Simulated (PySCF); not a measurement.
# Inner-shell spinors of the heavy atoms in `CC(C)=[O]->[In]([Cl])([Cl])[Cl]`, C3H6Cl3InO

Geometry (Å), atoms numbered from 1 in this order:
```xyz
14

In   -0.5000   -0.9974   -2.3042
O    -0.4474   -0.9192   -0.0596
C    -0.0069   -0.0372    0.6788
C    -0.1095   -0.2151    2.1530
C     0.6193    1.1966    0.1298
H     0.8937   -0.1427    2.6025
H    -0.7023    0.6131    2.5746
H    -0.5737   -1.1772    2.3982
H    -0.1099    1.6916   -0.5346
H     1.4638    0.8979   -0.5151
H     0.9587    1.8888    0.9087
Cl    1.8259   -0.8424   -2.6454
Cl   -1.6958    0.9956   -2.6684
Cl   -1.6354   -2.9962   -2.6751
```

Level of theory for the core levels: PBE0/pcSseg-1 (x2c-TZVPall-2c with s functions decontracted on In), isolated molecule, Gaussian nuclear model, structure from PBE0-D3(BJ)/def2-SVP (PySCF 2.14 with density-fitted X2C routines).

Spinor energies are not binding energies: they lack relaxation and carry the functional's self-interaction error, while the splittings of deep shells compare well with spectra.

List the spinor energies −ε of In1 between 25 eV and 9 keV with their spin–orbit splittings (spin–orbit X2C-1e with SNSO screening).

Answers


| shell | −ε (eV) | splitting (eV) |
| --- | --- | --- |
| 2s | 4186.0 |  |
| 2p1/2 | 3900.7 | 210.46 |
| 2p3/2 | 3690.2 |  |
| 3s | 805.4 |  |
| 3p1/2 | 690.0 | 38.43 |
| 3p3/2 | 651.6 |  |
| 3d3/2 | 448.1 | 7.72 |
| 3d5/2 | 440.3 |  |
| 4s | 127.35 |  |
| 4p1/2 | 89.21 | 6.73 |
| 4p3/2 | 82.47 |  |

Time and hardware: the PySCF run behind this (14 atoms in its input) took 6.4 min on one thread of Arm Neoverse V2, with a peak memory of 1.9 GiB. The host was shared with other jobs.
